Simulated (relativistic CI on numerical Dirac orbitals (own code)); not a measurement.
One change at a time: Fm XI

Base calculation: Dirac-Coulomb-Breit CI, separate exchange-only KLI orbitals for each configuration, model QED (radiative potential, 1s self-energy scaled to tabulated hydrogen-like ionisation energies), unscaled Slater integrals.

CI space (outside the closed core [Xe] 4f14 5d10): 5f4 6s2 6p6, 5f5 6s2 6p5, 5f5 6s 6p6, 5f3 6s2 6p6 6d, 5f3 6s2 6p6 5g, 5f3 6s2 6p6 7s, 5f2 6s2 6p6 6d 7s. Levels of other configurations are missing.

Variants: (1) valence Slater integrals scaled by 0.9; (2) configuration mixing switched off; (3) one mean potential for all configurations. Shifts of the energy above 5f5 6s2 6p5 7H_3, in cm⁻¹, for the lowest level and the first level of each name with at least 55 % of one term (blank where a level changes its place among those of its configuration and J or its character, or is not in the variant):

| Level | Base | Δ(1) | Δ(2) | Δ(3) |
| --- | --- | --- | --- | --- |
| 5f5 6s2 6p5 7H_3 | 0.0 | 0.0 | 0.0 | 0.0 |
| 5f5 6s2 6p5 7G_1 | 8851.8 | -545.7 | -45.3 | -12.2 |
| 5f5 6s2 6p5 7D_1 | 15457.2 | +410.3 | -58.2 | -159.1 |
| 5f5 6s2 6p5 5D_0 | 27597.7 | -1427.6 | -50.3 | -87.2 |

At this charge energies of transitions that change n are usually good to better than 1 %, and those within a shell (Δn = 0) to a few per cent. Terms inside the open d or f shell come out 10 to 20 % too wide with unscaled integrals. Levels and lines within the n = 5 or 6 shells can be off by up to 10 % or somewhat more, and those that change n by about 2 %, since core polarisation is missing. The computed lowest level isn't the tabulated ground level, which NIST ASD gives as 5f4 5I4.

LS names give the leading component of a level, which can be under half, so a name can repeat, a term be missing and a line seem to break the LS rules.

Cost: 4 timed runs behind this needed 1.9 to 2.8 s of wall time each, on one thread (processor not recorded).
